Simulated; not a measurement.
Consider the ligand exchange at the Si–C bond: `[SiH3]C1=CN1` + `OC(O)=S` → `OC(=S)O[SiH3]` + `C1=CN1`.

Program: an electronic-structure code. Geometries: PBE0-D4/def2-TZVP. ΔE: electronic, gas phase. CBS: MP2 limit from def2 TZ/QZ plus the TZ coupled-cluster correction, frozen cores. DFT in def2-TZVPP. B3LYP here is the variant with VWN-RPA as its local correlation; programs differ in this. Each species was taken in one conformer, which may not be the lowest.

`[SiH3]C1=CN1`:

Z-matrix (Å, degrees):
```
Si
C 1 1.828
H 1 1.485 2 109.2
H 1 1.484 2 108.9 3 -120.0
H 1 1.484 2 109.4 3 119.2
C 2 1.280 1 160.7 3 129.7
N 2 1.558 1 137.7 3 -69.0
H 6 1.077 2 153.0 1 -7.6
H 7 1.024 2 107.6 1 87.9
```

`OC(O)=S`:

```xyz
6

O    -0.213    0.926    0.422
C    -0.106   -0.260   -0.183
O     1.095   -0.773    0.005
S    -1.290   -0.978   -1.036
H    -1.108    1.249    0.250
H     1.621   -0.164    0.542
```

`OC(=S)O[SiH3]`:

Cartesian coordinates in Å:
```
O 0.793 -1.929 1.008
C 0.674 -0.791 0.346
S 1.916 0.009 -0.375
O -0.573 -0.395 0.348
Si -1.007 1.049 -0.438
H 1.727 -2.176 0.977
H -0.333 2.200 0.196
H -2.464 1.085 -0.178
H -0.734 0.947 -1.885
```

`C1=CN1`:

Z-matrix (Å, degrees):
```
C
N 1 1.502
C 1 1.269 2 65.0
H 1 1.074 2 138.0 3 -172.9
H 2 1.024 1 107.6 3 -98.5
H 3 1.074 1 156.4 2 -168.1
```

(1) Is it downhill or uphill in electronic energy at CCSD(T)/CBS, and by how much? (Estimate.)

(2) What do these levels give: PBE-D4, PBE, r2SCAN, B3LYP, HF/def2-TZVPP, CCSD/CBS(def2)? (Estimate.)

Largest T1 diagnostic among the species: 0.016.

Answers

(1) Computed: Downhill: ΔE = -15.4 kcal/mol.

(2) The calculation gave: PBE-D4 -12.1, PBE -11.6, r2SCAN -13.5, B3LYP -13.7, HF/def2-TZVPP -16.8, CCSD/CBS(def2) -15.8 kcal/mol.

In def2-TZVPP, CCSD(T) changes the Hartree–Fock value by +1.5 kcal/mol (the triples alone add +0.3 kcal/mol) and MP2 changes it by +1.5 kcal/mol. The D4 term adds −0.9 kcal/mol with B3LYP and −0.4 kcal/mol with PBE0; it sums over pairs of atoms, weighted by their polarisabilities, and B3LYP, whose exchange is more repulsive, gets the larger term.

Wall-clock times of runs on species here (6 to 9 atoms): PBE-D4/def2-TZVPP single point (4 runs), 0.9 to 3 s each on 2 to 4 threads; PBE0-D4/def2-TZVPP single point (4 runs), 0.85 to 3.2 s each on 2 to 4 threads; PBE0-D4/def2-TZVP relaxation (4 runs), 6 to 42 s each on 2 to 4 threads; PBE0-D4/def2-TZVP vibrational analysis (3 runs), 23 s to 2.1 min each on 2 threads; CCSD(T)/def2-TZVPP single point (4 runs), 6.5 s to 2 min each on 2 to 4 threads. They ran on various Arm Neoverse and Intel Xeon processors. The hosts were shared, so the times are rough. The program was a development build.
